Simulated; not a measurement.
Values are calculated unless marked as measured or tabulated.
Po, 84 electrons, occupied as [Hg] 6p4 (the NIST ground configuration).

Code: a radial shooting solver on a logarithmic mesh with Libxc functionals. Model: Dirac Kohn-Sham, PBE, spin-unpolarised, spherical densities, finite nucleus; open shells fill j = l - 1/2 first; Fermi nuclear charge, rms radius 5.5628 fm.

Energy parts (Ry):
| part | energy |
|---|---|
| total | -44480.8641 |
| kinetic | 52192.8471 |
| electron-nucleus | -112915.7549 |
| Hartree | 17056.0821 |
| exchange-correlation | -814.0383 |

Orbitals (lengths in bohr, moments of r in powers of bohr; <r^-3> diverges for s and p1/2; r(90%) holds 90 % of the orbital's charge):
orbital  occ.  eigenvalue (Ry)  r(90%)  <r^-3>       <r^4>      <r^2>  small-component weight
1s1/2       2        -6837.890  0.0285       -   3.139e-07  0.0003357                1.03e-01
2s1/2       2        -1233.036   0.102       -  0.00004450   0.005020                2.39e-02
2p1/2       2        -1185.843  0.0887       -  0.00002605   0.003517                2.40e-02
2p3/2       4        -1005.323   0.101   25480  0.00004326   0.004695                2.10e-02
3s1/2       2        -299.1815   0.248       -    0.001600    0.03249                8.09e-03
3p1/2       2        -277.6877   0.239       -    0.001379    0.02944                8.04e-03
3p3/2       4        -237.1310   0.263    6077    0.002000    0.03573                7.15e-03
3d3/2       4        -201.8006   0.237    1070    0.001301    0.02715                7.04e-03
3d5/2       6        -193.2352   0.243   863.6    0.001452    0.02885                6.80e-03
4s1/2       2        -69.53187   0.531       -     0.03446     0.1547                2.82e-03
4p1/2       2        -60.11528   0.538       -     0.03604     0.1563                2.72e-03
4p3/2       4        -50.05415   0.587    1516     0.05124     0.1866                2.38e-03
4d3/2       4        -34.70957   0.607   244.0     0.05787     0.1921                2.17e-03
4d5/2       6        -32.83191   0.623   192.2     0.06415     0.2024                2.09e-03
4f5/2       6        -12.87740   0.672   43.52     0.08917     0.2162                1.73e-03
5s1/2       2        -12.53343    1.15       -      0.7728     0.7354                7.89e-04
4f7/2       8        -12.43807   0.682   41.14     0.09422     0.2222                1.70e-03
5p1/2       2         -9.21554    1.23       -       1.015     0.8320                7.00e-04
5p3/2       4         -7.22252    1.36   296.5       1.506      1.011                5.91e-04
5d3/2       4         -2.54205    1.72   33.64       3.893      1.535                4.01e-04
5d5/2       6         -2.28960    1.79   25.85       4.515      1.647                3.77e-04
6s1/2       2         -1.20736    3.01       -       35.99      4.832                1.31e-04
6p1/2       2         -0.52335    3.85       -       96.58      7.560                8.28e-05
6p3/2       2         -0.34918    4.53   23.86       185.4      10.33                5.97e-05

The highest occupied level is 6p3/2 at -4.751 eV. For comparison, the ionisation energy in NIST's Atomic Spectra Database is 8.418 eV (measured). In exact Kohn-Sham theory the highest level is minus the ionisation energy, but local and semilocal functionals leave it too shallow, through self-interaction and a potential that decays too fast; potentials with the right tail come closer. The electron density at the nucleus is 3.216e+06 e/bohr^3.

Beside tabulated values, note that spin-unpolarised runs miss the spin-polarisation part of the exchange energy of open shells.

Cost: the calculation behind this took 0.19 s on one thread (processor not recorded).
